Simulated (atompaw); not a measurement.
## Cutoff test, Th (Z = 90), PAW (atompaw)

atompaw 4.2.0.5 input, output lines left out:

```
Th 90
LDA-PW scalarrelativistic loggrid 2001 logderivrange -6 5 276
7 7 6 5 0 0
7 0 1.5
7 1 0
6 2 2
5 3 0
0 0 0
c
c
c
c
c
v
v
c
c
c
c
v
v
c
c
c
v
c
v
3
3.00 2.70 2.35 1.70
n
n
y
2.05
n
y
2.75
n
custom polynom gramschmidtortho besselshape
bessel
2.95
3.00
2.15
3.00
3.00
3.00
3.00
3.00
```

The pseudo-atom Hamiltonian at the reference potential is diagonalised in spherical Bessel functions j_l(qr) that vanish at 20 bohr, with q² up to the cutoff. All-electron valence levels (Ry): 6s -3.6075, 7s -0.5194, 6p -1.9391, 7p -0.2505, 6d -0.4352, 5f -0.5065.

Question: How do the lowest levels (Ry) of each channel move with the cutoff, and are there ghosts?

Answer:

```
cutoff (Ry)     s #1     s #2     p #1     p #2     p #3     d #1     f #1  Σ f·Δε (mRy)
          8  -3.6067  -0.5191  -1.9250  -0.2502  -0.0344  -0.4341  -0.2896          88.7
         10  -3.6071  -0.5192  -1.9371  -0.2503  -0.0344  -0.4349  -0.4801          13.5
         15  -3.6075  -0.5193  -1.9385  -0.2505  -0.0344  -0.4350  -0.5051           4.1
         18  -3.6075  -0.5194  -1.9388  -0.2505  -0.0344  -0.4351  -0.5056           1.7
         25  -3.6075  -0.5194  -1.9390  -0.2505  -0.0344  -0.4351  -0.5064           0.2
         30  -3.6075  -0.5194  -1.9391  -0.2505  -0.0344  -0.4351  -0.5064           0.1
        400  -3.6075  -0.5194  -1.9391  -0.2505  -0.0344  -0.4352  -0.5065           0.0
```

Result: no extra level below or beside the all-electron valence levels (s, p, d, f tested); 10 mRy is reached at 12 Ry and 1 mRy at 21 Ry.

The atompaw run behind this took 20 s of wall time on one thread (processor not recorded).
